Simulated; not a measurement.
The numbers below are computed, except where a source is named.
Valence configurations of neutral polonium. Code: a radial shooting solver on a logarithmic mesh with Libxc functionals. Model: scalar-relativistic Kohn-Sham, PBE, spin-polarised, spherical densities, point nucleus; open shells are filled with parallel spins first (spin-orbit coupling, left out, can overturn this in heavy ions). Energies are relative to [Hg] 6p4; eigenvalues in eV for spin up.

[Hg] 6p4: E (eV) 0.000; moment (Bohr magnetons) 2; e(4f) -173.05; e(5d) -33.237; e(6p) -6.107; e(6s) -17.327
[Xe] 4f13 5d10 6s2 6p5: E (eV) 177.41; moment (Bohr magnetons) 2; e(4f) -194.60; e(5d) -39.797; e(6p) -6.926; e(6s) -19.293
[Xe] 4f14 5d9 6s2 6p5: E (eV) 29.544; moment (Bohr magnetons) 2; e(4f) -179.54; e(5d) -38.139; e(6p) -6.920; e(6s) -19.188
[Xe] 4f12 5d10 6s2 6p6: E (eV) 373.83; moment (Bohr magnetons) 2; e(4f) -216.72; e(5d) -46.502; e(6p) -7.694; e(6s) -21.172
[Xe] 4f14 5d9.5 6s2 6p4.5: E (eV) 14.413; moment (Bohr magnetons) 2; e(4f) -176.30; e(5d) -35.701; e(6p) -6.522; e(6s) -18.274
[Xe] 4f14 5d10 6s1 6p5: E (eV) 11.449; moment (Bohr magnetons) 2; e(4f) -174.84; e(5d) -34.946; e(6p) -6.758; e(6s) -18.455
[Xe] 4f14 5d10 6s1.5 6p4.5: E (eV) 5.704; moment (Bohr magnetons) 2; e(4f) -173.95; e(5d) -34.098; e(6p) -6.435; e(6s) -17.896
[Xe] 4f14 5d8 6s2 6p6: E (eV) 61.934; moment (Bohr magnetons) 2; e(4f) -186.03; e(5d) -42.959; e(6p) -7.677; e(6s) -20.939
[Xe] 4f13.5 5d10 6s2 6p4.5: E (eV) 86.365; moment (Bohr magnetons) 2; e(4f) -183.75; e(5d) -36.500; e(6p) -6.525; e(6s) -18.323

NIST lists [Hg] 6p4 as the ground configuration; this level of theory agrees among the configurations tried. The energies are those of spherical high-spin densities, not of single terms.

Timing: 9 timed runs behind this needed 0.28 to 0.32 s of wall time each (median 0.31 s), on one thread (processor not recorded).
